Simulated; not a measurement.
Species: Ce I. Configuration: [Xe] 4f1 6s2 6d1 (not the ground configuration). Method: Dirac Kohn-Sham, exchange-only B88, spin-unpolarised, spherical densities, finite nucleus; open shells fill j = l - 1/2 first; Fermi nuclear charge, rms radius 4.8771 fm; computed with a radial shooting solver on a logarithmic mesh with Libxc functionals.

Normalised radial functions P(r) = r R(r) (large component), r in bohr:

r,4d5/2
0.004005,0.0002
0.005649,0.0006
0.007905,0.0014
0.01115,0.0038
0.0156,0.0094
0.02201,0.0232
0.0308,0.0535
0.0431,0.1163
0.0608,0.2356
0.08508,0.4171
0.12,0.6291
0.1679,0.7239
0.2369,0.4872
0.3315,-0.1586
0.4676,-0.9440
0.6543,-1.2849
0.9229,-0.9914
1.291,-0.4708
1.822,-0.1260
2.549,-0.0176
3.596,-0.0009
5.032,0.0000
7.098,0.0000
9.932,0.0000
14.01,0.0000
19.61,0.0000
27.65,0.0000
38.7,0.0000

4d5/2: eigenvalue -113.16 eV, 1 radial node at r = 0.309 bohr, <r> = 0.749 bohr, 90 % of the charge inside 1.13 bohr.

Timing: the run behind this took 0.24 s of wall time on one thread of Arm Neoverse N1. The host was shared, so the time is rough.
